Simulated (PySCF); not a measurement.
PySCF input for F2OS, SMILES O=S(F)F, HF/def2-TZVPD. The structure is a stationary point at B3LYP-D3(BJ)/def2-TZVP.

```python
import numpy as np
from pyscf import gto, scf, dft, lo
from pyscf.data import radii
from pyscf.prop.polarizability import rks as pol

mol = gto.M(
    atom='''
    O     1.37135200    0.35137129    0.00000006
    S     0.16527864   -0.40558012    0.00000000
    F    -0.75640418    0.20435064    1.16556743
    F    -0.75640407    0.20435065   -1.16556749
    ''',
    basis='def2-TZVPD',
    charge=0,
    spin=0,
    symmetry=True,
    max_memory=1600,
    verbose=4,
)
mf = scf.RHF(mol).density_fit(auxbasis='def2-universal-jkfit')
mf.conv_tol = 1e-10
mf.max_cycle = 100
mf.kernel()
mf.analyze()

# [left out here: the lines that compute and print the populations, bond orders and multipoles]
```

Program output:

```
[...]
MO #64 (A' #40), energy= 0.81877202080433 occ= 0
MO #65 (A' #41), energy= 0.867422378286467 occ= 0
MO #66 (A" #25), energy= 0.882461165214604 occ= 0
MO #67 (A" #26), energy= 0.922576679707522 occ= 0
MO #68 (A' #42), energy= 0.971030373406705 occ= 0
MO #69 (A' #43), energy= 1.02903015391717 occ= 0
MO #70 (A' #44), energy= 1.04928632121182 occ= 0
MO #71 (A" #27), energy= 1.05653101410709 occ= 0
MO #72 (A' #45), energy= 1.08670429285388 occ= 0
MO #73 (A' #46), energy= 1.14234872593641 occ= 0
MO #74 (A" #28), energy= 1.14370341557937 occ= 0
MO #75 (A' #47), energy= 1.17131095918269 occ= 0
MO #76 (A' #48), energy= 1.23325955375876 occ= 0
MO #77 (A" #29), energy= 1.2388782597751 occ= 0
MO #78 (A" #30), energy= 1.28190479523161 occ= 0
MO #79 (A' #49), energy= 1.33066768006877 occ= 0
MO #80 (A' #50), energy= 1.38810432252882 occ= 0
MO #81 (A" #31), energy= 1.46609886351632 occ= 0
MO #82 (A' #51), energy= 1.71437237985148 occ= 0
MO #83 (A" #32), energy= 1.71527225139196 occ= 0
MO #84 (A' #52), energy= 1.80071878412943 occ= 0
MO #85 (A" #33), energy= 1.83583031396003 occ= 0
MO #86 (A' #53), energy= 1.83643417561409 occ= 0
MO #87 (A" #34), energy= 1.90461598807954 occ= 0
MO #88 (A' #54), energy= 1.97055229432598 occ= 0
MO #89 (A" #35), energy= 2.00974036740376 occ= 0
MO #90 (A' #55), energy= 2.06398148704542 occ= 0
MO #91 (A" #36), energy= 2.09408929281109 occ= 0
MO #92 (A' #56), energy= 2.10844748134917 occ= 0
MO #93 (A' #57), energy= 2.15736540592931 occ= 0
MO #94 (A" #37), energy= 2.21903422297556 occ= 0
MO #95 (A' #58), energy= 2.24180376791929 occ= 0
MO #96 (A" #38), energy= 2.46759170216925 occ= 0
MO #97 (A' #59), energy= 2.47960544536992 occ= 0
MO #98 (A' #60), energy= 2.52102955352473 occ= 0
MO #99 (A" #39), energy= 2.52481575322154 occ= 0
MO #100 (A' #61), energy= 2.58486554856678 occ= 0
MO #101 (A' #62), energy= 2.70281167627619 occ= 0
MO #102 (A" #40), energy= 2.71873841222672 occ= 0
MO #103 (A" #41), energy= 2.74709704289144 occ= 0
MO #104 (A' #63), energy= 2.7570439039049 occ= 0
MO #105 (A' #64), energy= 2.81318630220479 occ= 0
MO #106 (A" #42), energy= 2.82034428340923 occ= 0
MO #107 (A' #65), energy= 2.95205155056757 occ= 0
MO #108 (A" #43), energy= 2.95746008113152 occ= 0
MO #109 (A' #66), energy= 3.04487439173193 occ= 0
MO #110 (A' #67), energy= 3.25245359696192 occ= 0
MO #111 (A" #44), energy= 3.41727042357587 occ= 0
MO #112 (A" #45), energy= 3.44164560934397 occ= 0
MO #113 (A' #68), energy= 3.45038383000824 occ= 0
MO #114 (A' #69), energy= 3.49868014501959 occ= 0
MO #115 (A" #46), energy= 3.85664787203907 occ= 0
MO #116 (A' #70), energy= 3.91921311524117 occ= 0
MO #117 (A" #47), energy= 3.92746634681928 occ= 0
MO #118 (A' #71), energy= 3.99243041246365 occ= 0
MO #119 (A' #72), energy= 4.14734194198147 occ= 0
MO #120 (A' #73), energy= 4.36747475547395 occ= 0
MO #121 (A" #48), energy= 4.37928938475341 occ= 0
MO #122 (A' #74), energy= 4.7041509422477 occ= 0
MO #123 (A" #49), energy= 4.8160101769173 occ= 0
MO #124 (A" #50), energy= 5.5553894668226 occ= 0
MO #125 (A' #75), energy= 5.56505789986279 occ= 0
MO #126 (A' #76), energy= 5.64299964790523 occ= 0
MO #127 (A" #51), energy= 5.6930568129199 occ= 0
MO #128 (A' #77), energy= 5.91346119372244 occ= 0
MO #129 (A" #52), energy= 5.94223316714736 occ= 0
MO #130 (A' #78), energy= 6.10103281737137 occ= 0
MO #131 (A' #79), energy= 6.89773085778297 occ= 0
MO #132 (A" #53), energy= 6.92626744461593 occ= 0
MO #133 (A" #54), energy= 7.14703075045128 occ= 0
MO #134 (A' #80), energy= 7.15968760163914 occ= 0
MO #135 (A" #55), energy= 7.33197963314283 occ= 0
MO #136 (A" #56), energy= 7.34204758489852 occ= 0
MO #137 (A' #81), energy= 7.34205480737004 occ= 0
MO #138 (A' #82), energy= 7.34469218456098 occ= 0
MO #139 (A" #57), energy= 7.35218108637876 occ= 0
MO #140 (A" #58), energy= 7.38472193734253 occ= 0
MO #141 (A' #83), energy= 7.38486498318694 occ= 0
MO #142 (A' #84), energy= 7.40168479565437 occ= 0
MO #143 (A' #85), energy= 7.44367754715576 occ= 0
MO #144 (A" #59), energy= 7.47259343733829 occ= 0
MO #145 (A' #86), energy= 7.50674481396382 occ= 0
MO #146 (A" #60), energy= 7.53008218858811 occ= 0
MO #147 (A' #87), energy= 7.54396232431454 occ= 0
MO #148 (A" #61), energy= 7.54736850392534 occ= 0
MO #149 (A' #88), energy= 7.56772487344246 occ= 0
MO #150 (A" #62), energy= 9.02104399709964 occ= 0
MO #151 (A" #63), energy= 9.02882673871568 occ= 0
MO #152 (A' #89), energy= 9.03212947057743 occ= 0
MO #153 (A' #90), energy= 9.05433710166256 occ= 0
MO #154 (A" #64), energy= 9.09565696513191 occ= 0
MO #155 (A' #91), energy= 9.18684952479223 occ= 0
MO #156 (A" #65), energy= 9.21394052240953 occ= 0
MO #157 (A' #92), energy= 9.32116248592281 occ= 0
MO #158 (A' #93), energy= 9.43990856593962 occ= 0
MO #159 (A" #66), energy= 9.57842799996035 occ= 0
MO #160 (A' #94), energy= 9.84687864293425 occ= 0
MO #161 (A" #67), energy= 10.0083267839489 occ= 0
MO #162 (A' #95), energy= 10.3069209504566 occ= 0
MO #163 (A' #96), energy= 21.5400239129382 occ= 0
MO #164 (A' #97), energy= 45.2354880188827 occ= 0
MO #165 (A' #98), energy= 58.8399534589186 occ= 0
MO #166 (A" #68), energy= 58.9019137478873 occ= 0
 ** Mulliken pop on meta-lowdin orthogonal AOs  **
 ** Mulliken pop  **
pop of  0 O 1s            1.99999
pop of  0 O 2s            1.76968
pop of  0 O 3s            0.00790
pop of  0 O 4s            0.00291
pop of  0 O 5s            0.00042
pop of  0 O 6s            0.00054
pop of  0 O 2px           1.54816
pop of  0 O 2py           1.71808
pop of  0 O 2pz           1.67551
pop of  0 O 3px           0.00283
pop of  0 O 3py           0.00602
pop of  0 O 3pz           0.00404
pop of  0 O 4px           0.00193
pop of  0 O 4py           0.00356
pop of  0 O 4pz           0.00349
pop of  0 O 5px           0.00187
pop of  0 O 5py           0.00108
pop of  0 O 5pz           0.00017
pop of  0 O 3dxy          0.01214
pop of  0 O 3dyz          0.00416
pop of  0 O 3dz^2         0.00416
pop of  0 O 3dxz          0.00675
pop of  0 O 3dx2-y2       0.01134
pop of  0 O 4dxy          0.00154
pop of  0 O 4dyz          0.00091
pop of  0 O 4dz^2         0.00045
pop of  0 O 4dxz          0.00048
pop of  0 O 4dx2-y2       0.00123
pop of  0 O 5dxy          0.00064
pop of  0 O 5dyz          0.00022
pop of  0 O 5dz^2         0.00021
pop of  0 O 5dxz          0.00090
pop of  0 O 5dx2-y2       0.00083
pop of  0 O 4f-3          0.00084
pop of  0 O 4f-2          0.00045
pop of  0 O 4f-1          0.00016
pop of  0 O 4f+0          0.00027
pop of  0 O 4f+1          0.00036
pop of  0 O 4f+2          0.00009
pop of  0 O 4f+3          0.00077
pop of  1 S 1s            2.00000
pop of  1 S 2s            1.99995
pop of  1 S 3s            1.52868
pop of  1 S 4s            0.01599
pop of  1 S 5s            0.00029
pop of  1 S 6s            0.00049
pop of  1 S 2px           1.99997
pop of  1 S 2py           1.99997
pop of  1 S 2pz           1.99996
pop of  1 S 3px           0.63043
pop of  1 S 3py           1.22279
pop of  1 S 3pz           0.62448
pop of  1 S 4px           0.01562
pop of  1 S 4py           0.01217
pop of  1 S 4pz           0.01235
pop of  1 S 5px           0.00649
pop of  1 S 5py           0.00092
pop of  1 S 5pz           0.00320
pop of  1 S 6px           0.00010
pop of  1 S 6py           0.00016
pop of  1 S 6pz           0.00018
pop of  1 S 7px           0.00002
pop of  1 S 7py           0.00002
pop of  1 S 7pz           0.00002
pop of  1 S 3dxy          0.02213
pop of  1 S 3dyz          0.01699
pop of  1 S 3dz^2         0.01585
pop of  1 S 3dxz          0.04363
pop of  1 S 3dx2-y2       0.04421
pop of  1 S 4dxy          0.00240
pop of  1 S 4dyz          0.00120
pop of  1 S 4dz^2         0.00203
pop of  1 S 4dxz          0.00551
pop of  1 S 4dx2-y2       0.00191
pop of  1 S 5dxy          0.00149
pop of  1 S 5dyz          0.00053
pop of  1 S 5dz^2         0.00082
pop of  1 S 5dxz          0.00084
pop of  1 S 5dx2-y2       0.00039
pop of  1 S 4f-3          0.00132
pop of  1 S 4f-2          0.00084
pop of  1 S 4f-1          0.00046
pop of  1 S 4f+0          0.00205
pop of  1 S 4f+1          0.00201
pop of  1 S 4f+2          0.00218
pop of  1 S 4f+3          0.00193
pop of  2 F 1s            1.99999
pop of  2 F 2s            1.89986
pop of  2 F 3s            0.00443
pop of  2 F 4s            0.00206
pop of  2 F 5s            0.00101
pop of  2 F 6s            0.00042
pop of  2 F 2px           1.84595
pop of  2 F 2py           1.91079
pop of  2 F 2pz           1.77409
pop of  2 F 3px           0.00305
pop of  2 F 3py           0.00414
pop of  2 F 3pz           0.00188
pop of  2 F 4px           0.00291
pop of  2 F 4py           0.00265
pop of  2 F 4pz           0.00320
pop of  2 F 5px           0.00062
pop of  2 F 5py           0.00059
pop of  2 F 5pz           0.00060
pop of  2 F 3dxy          0.00195
pop of  2 F 3dyz          0.00284
pop of  2 F 3dz^2         0.00289
pop of  2 F 3dxz          0.00435
pop of  2 F 3dx2-y2       0.00146
pop of  2 F 4dxy          0.00064
pop of  2 F 4dyz          0.00093
pop of  2 F 4dz^2         0.00098
pop of  2 F 4dxz          0.00115
pop of  2 F 4dx2-y2       0.00076
pop of  2 F 5dxy          0.00032
pop of  2 F 5dyz          0.00045
pop of  2 F 5dz^2         0.00027
pop of  2 F 5dxz          0.00068
pop of  2 F 5dx2-y2       0.00051
pop of  2 F 4f-3          0.00004
pop of  2 F 4f-2          0.00015
pop of  2 F 4f-1          0.00008
pop of  2 F 4f+0          0.00006
pop of  2 F 4f+1          0.00015
pop of  2 F 4f+2          0.00008
pop of  2 F 4f+3          0.00003
pop of  3 F 1s            1.99999
pop of  3 F 2s            1.89986
pop of  3 F 3s            0.00443
pop of  3 F 4s            0.00206
pop of  3 F 5s            0.00101
pop of  3 F 6s            0.00042
pop of  3 F 2px           1.84595
pop of  3 F 2py           1.91079
pop of  3 F 2pz           1.77409
pop of  3 F 3px           0.00305
pop of  3 F 3py           0.00414
pop of  3 F 3pz           0.00188
pop of  3 F 4px           0.00291
pop of  3 F 4py           0.00265
pop of  3 F 4pz           0.00320
pop of  3 F 5px           0.00062
pop of  3 F 5py           0.00059
pop of  3 F 5pz           0.00060
pop of  3 F 3dxy          0.00195
pop of  3 F 3dyz          0.00284
pop of  3 F 3dz^2         0.00289
pop of  3 F 3dxz          0.00435
pop of  3 F 3dx2-y2       0.00146
pop of  3 F 4dxy          0.00064
pop of  3 F 4dyz          0.00093
pop of  3 F 4dz^2         0.00098
pop of  3 F 4dxz          0.00115
pop of  3 F 4dx2-y2       0.00076
pop of  3 F 5dxy          0.00032
pop of  3 F 5dyz          0.00045
pop of  3 F 5dz^2         0.00027
pop of  3 F 5dxz          0.00068
pop of  3 F 5dx2-y2       0.00051
pop of  3 F 4f-3          0.00004
pop of  3 F 4f-2          0.00015
pop of  3 F 4f-1          0.00008
pop of  3 F 4f+0          0.00006
pop of  3 F 4f+1          0.00015
pop of  3 F 4f+2          0.00008
pop of  3 F 4f+3          0.00003
 [note: PySCF takes these on meta-Lowdin orbitals]
 ** Mulliken atomic charges  **
charge of    0O =     -0.79706
charge of    1S =      1.75505
charge of    2F =     -0.47899
charge of    3F =     -0.47899
Dipole moment(X, Y, Z, Debye): -0.59902, -1.96729, -0.00000
Mulliken charges [-0.5153  1.0438 -0.2642 -0.2642] spin [0. 0. 0. 0.]
lowdin charges [-0.4313  1.0824 -0.3255 -0.3255] spin [0. 0. 0. 0.]
meta_lowdin charges [-0.7971  1.755  -0.479  -0.479 ] spin [0. 0. 0. 0.]
IAO charges [-0.8804  1.9117 -0.5157 -0.5157] spin [0. 0. 0. 0.]
bond order O1-S2: Mayer 1.849, Wiberg (Lowdin) 2.829
bond order O1-F3: Mayer 0.022, Wiberg (Lowdin) 0.350
bond order S2-F3: Mayer 0.853, Wiberg (Lowdin) 1.749
bond order O1-F4: Mayer 0.022, Wiberg (Lowdin) 0.350
bond order S2-F4: Mayer 0.853, Wiberg (Lowdin) 1.749
bond order F3-F4: Mayer -0.011, Wiberg (Lowdin) 0.302
dipole / D [-0.599  -1.9673 -0.    ] traceless quadrupole (Buckingham) / D A [[-3.2204 -1.4635 -0.    ]
 [-1.4635  2.6627 -0.    ]
 [-0.     -0.      0.5577]]
ESP charges [-0.3217  0.5974 -0.1378 -0.1378]
Isotropic polarizability 24.2519468098
Polarizability anisotropy 5.79813488657
 [note: both in bohr^3; PySCF takes this anisotropy from the diagonal elements only, leaving out the xy element of 0.59, so the full anisotropy is slightly larger]
```

Self-consistency was reached.

Cost: very roughly 12 core-seconds.
